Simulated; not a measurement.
Ge, 32 electrons, occupied as [Ar] 3d10 4s2 4p1 5p1 (not the ground configuration). Calculated with a radial shooting solver on a logarithmic mesh with Libxc functionals: Dirac Kohn-Sham, PBE, spin-unpolarised, spherical densities, point nucleus; open shells fill j = l - 1/2 first.

Normalised radial functions P(r) = r R(r) (large component), r in bohr:

r          3d5/2
0.002137  0.0000
0.002919  0.0000
0.003988  0.0000
0.005449  0.0001
0.007444  0.0002
0.01017   0.0004
0.01378   0.0010
0.01883   0.0024
0.02572   0.0057
0.03514   0.0132
0.04801   0.0297
0.06559   0.0638
0.0896    0.1302
0.1224    0.2479
0.1672    0.4332
0.2285    0.6806
0.3121    0.9410
0.4264    1.1217
0.5779    1.1320
0.7895    0.9590
1.079     0.6771
1.473     0.3918
2.013     0.1785
2.75      0.0589
3.757     0.0125
5.133     0.0015
7.012     0.0001
9.579     0.0000
13.09     0.0000
17.88     0.0000
24.43     0.0000

3d5/2: eigenvalue -34.460 eV, 0 radial nodes, <r> = 0.737 bohr, 90 % of the charge inside 1.25 bohr.

The run behind this took 0.2 s (wall time) on one thread (processor not recorded).
